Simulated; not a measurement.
Reactions of BClFH₃Si, SMILES `FB[SiH2]Cl`.

Program: an electronic-structure code. Geometries: PBE0-D4/def2-TZVP. ΔE: electronic, gas phase. CBS: MP2 limit from def2 TZ/QZ plus the TZ coupled-cluster correction, frozen cores. This one scheme is used for every species. DFT in def2-TZVPP. For Ge outer-core shells are correlated without core-valence functions, which leaves a few kJ/mol of doubt a bond. Scalar relativity is left out up to krypton. Each species was taken in one conformer, which may not be the lowest.

```tsv
reaction	PBE-D4 (kcal/mol)	ωB97M-V (kcal/mol)	r2SCAN-D4 (kcal/mol)	CCSD/CBS(def2) (kcal/mol)
`FB[SiH2]Cl` + `CC[NH][GeH3]` → `CC[N]([GeH3])[SiH2]Cl` + `BF`	-21.5	-26.0	-23.7	-25.7
`FB[SiH2]Cl` + `O[SiH2]O` → `O[SiH2]OBF` + `[SiH3]Cl`	-38.7	-43.1	-42.4	-42.7
`FB[SiH2]Cl` + `NCF` → `FCN[SiH2]Cl` + `BF`	-15.5	-20.1	-18.2	-20.2
`FB[SiH2]Cl` + `CCS` → `CCS[SiH2]Cl` + `BF`	-20.5	-22.4	-21.9	-22.0
`FB[SiH2]Cl` + NH₃ → `NBF` + `[SiH3]Cl`	-37.3	-40.5	-39.7	-39.4
`FB[SiH2]Cl` + H₂ → `B[SiH2]Cl` + H–F	29.7	29.1	30.4	26.3
```

**Question.** Give the CCSD(T)/CBS values in the same order. (Estimate.)

**Answer.** The calculation gave: -26.3, -42.2, -20.0, -22.6, -39.0, 27.2 kcal/mol.

Largest T1 diagnostic: 0.013, for `BF`.

Wall-clock times of runs on species here: PBE0-D4/def2-TZVP vibrational analysis (15 runs), 0.15 s to 2.6 min each. They ran on 2 to 4 threads of various AMD EPYC, Arm Neoverse and Intel Xeon processors (where recorded), plus one NVIDIA H100 GPU for 2 of the runs. Some shared hosts and GPUs; development build.
